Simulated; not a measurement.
Ta, configuration [Xe] 4f14 5d3 6s1 6d1 (not the ground configuration).

Calculated with a radial shooting solver on a logarithmic mesh with Libxc functionals: scalar-relativistic Kohn-Sham, LDA (Slater exchange, VWN5 correlation), spin-polarised, spherical densities, finite nucleus; open shells are filled with parallel spins first (spin-orbit coupling, left out, can overturn this in heavy ions); Fermi nuclear charge, rms radius 5.3507 fm.

Energy parts (hartree):
| part | energy |
|---|---|
| total | -15592.9267 |
| kinetic | 17122.0406 |
| electron-nucleus | -38502.4629 |
| Hartree | 6093.3446 |
| exchange-correlation | -305.8490 |

Orbitals (lengths in bohr, moments of r in powers of bohr; r(90%) holds 90 % of the orbital's charge):
orbital,occ.,eigenvalue (hartree),r(90%)
1s up,1,-2472.985,0.0340
1s down,1,-2472.985,0.0340
2s up,1,-425.0795,0.122
2s down,1,-425.0753,0.122
2p up,3,-372.7856,0.115
2p down,3,-372.7822,0.115
3s up,1,-97.47288,0.301
3s down,1,-97.47127,0.301
3p up,3,-81.91214,0.307
3p down,3,-81.91042,0.307
3d up,5,-63.69051,0.288
3d down,5,-63.68775,0.288
4s up,1,-19.96535,0.659
4s down,1,-19.96160,0.659
4p up,3,-14.85621,0.710
4p down,3,-14.85234,0.710
4d up,5,-8.30760,0.786
4d down,5,-8.30267,0.785
5s up,1,-2.85498,1.59
5s down,1,-2.81470,1.58
5p up,3,-1.62702,1.91
5p down,3,-1.57249,1.89
4f up,7,-1.06833,1.08
4f down,7,-1.05706,1.07
6s up,1,-0.35204,4.42
5d up,3,-0.31052,3.33
6s down,0,-0.27637,4.70
5d down,0,-0.23141,3.42
6d up,1,-0.02893,14.8
6d down,0,-0.01811,17.2

The highest occupied level is 6d up at -0.787 eV. The configuration is held as typed, so some empty levels lie below it. The spin density at the nucleus is 73.43 e/bohr^3 (1s 0.16, 2s -0.47, 3s 0.09, 4s 0.28, 5s -10.47, 6s 83.85). Summed over all electrons, <r^2> = 167.3 bohr^2, which gives a Langevin (diamagnetic) susceptibility term of -133 x 10^-6 cm^3/mol. The density falls to 0.001 e/bohr^3 at r = 4.43 bohr.

Time and hardware: the run behind this took 0.32 s on one thread (processor not recorded).
